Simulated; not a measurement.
Gas-phase electronic energies from the program, PBE0-D4/def2-TZVP geometries. CCSD(T)/CBS adds triple-zeta CCSD(T) − MP2 to the extrapolated MP2 energy (def2 sets, frozen cores). This one scheme is used for every species. Functionals use def2-TZVPP. Each species was taken in one conformer, which may not be the lowest.

`CB(F)C[SiH3]` + H–F → `CB(F)F` + `C[SiH3]`  (ligand exchange at a B–C bond)

`CB(F)C[SiH3]`:

Cartesian coordinates in Å:
```
C 0.432 1.922 -0.071
B -0.651 0.797 -0.139
F -1.862 1.077 0.358
C -0.430 -0.625 -0.725
Si 0.233 -1.799 0.589
H 0.271 2.604 -0.917
H 1.454 1.548 -0.153
H 0.339 2.527 0.834
H 0.316 -0.622 -1.525
H -1.361 -1.063 -1.099
H 1.529 -1.299 1.121
H -0.725 -1.917 1.720
H 0.454 -3.150 0.008
```

H–F:

Cartesian coordinates in Å:
```
F -0.043 0.376 -0.262
H 0.043 -0.376 0.262
```

`CB(F)F`:

```xyz
7

C     0.046   -0.421   -0.557
B    -0.048    0.539    0.662
F    -0.234    1.842    0.534
F     0.045    0.090    1.904
H     0.048    0.105   -1.511
H     0.944   -1.041   -0.487
H    -0.802   -1.114   -0.545
```

`C[SiH3]`:

```xyz
8

C     0.126   -0.324    0.924
Si   -0.113    0.290   -0.827
H     0.092   -1.415    0.960
H    -0.657    0.062    1.580
H     1.091    0.000    1.320
H     0.954   -0.239   -1.720
H    -0.064    1.776   -0.875
H    -1.429   -0.150   -1.363
```

| level | ΔE (kJ/mol) | difference from CCSD(T)/CBS |
| --- | --- | --- |
| LDA (SPW92) | -138.3 | -2.1 |
| BLYP-D4 | -143.6 | -7.4 |
| r2SCAN-D4 | -145.7 | -9.5 |
| PBE0-D4 | -136.6 | -0.4 |
| PBE-QIDH | -140.9 | -4.7 |
| PBE | -141.8 | -5.6 |
| r2SCAN | -147.7 | -11.5 |
| PBE0 | -142.4 | -6.2 |
| r2SCAN0 | -147.2 | -11.0 |
| HF/CBS(def2) | -167.8 | -31.6 |
| CCSD(T)/CBS | -136.2 | 0 |

Largest T1 diagnostic among the species: 0.012.

Leaving LDA and LC-ωPBE aside and taking each functional with its dispersion term where it has one, the values, not all of them listed here, spread over 20.1 kJ/mol, from B97M-V to revPBE-D4. LDA lies +3.4 kJ/mol from PBE without D4. At CCSD(T), def2-SVP lies −24.1 kJ/mol from the extrapolated value and def2-TZVPP −4.6 kJ/mol.

CCSD(T)/CBS has its own doubt, a few kJ/mol and more with outer-core shells, so smaller differences from it don't rank the levels.

Wall times of runs on species here (2 to 13 atoms): CCSD(T)/def2-SVP single point (4 runs), 0.15 to 2.5 s each; revPBE-D4/def2-TZVPP single point (4 runs), 0.15 to 1.2 s each; PBE0-D4/def2-TZVPP single point (4 runs), 0.15 to 1.7 s each; r2SCAN-D4/def2-TZVPP single point (4 runs), 0.5 to 2.4 s each; PBE0-D4/def2-TZVP relaxation (4 runs), 0.76 to 54 s each; PBE0-D4/def2-TZVP vibrational analysis (4 runs), 1.2 to 99 s each. They ran on 2 to 4 threads of various Arm Neoverse and Intel Xeon processors (where recorded). Some hosts were shared, so the times are rough. The program was a development build.
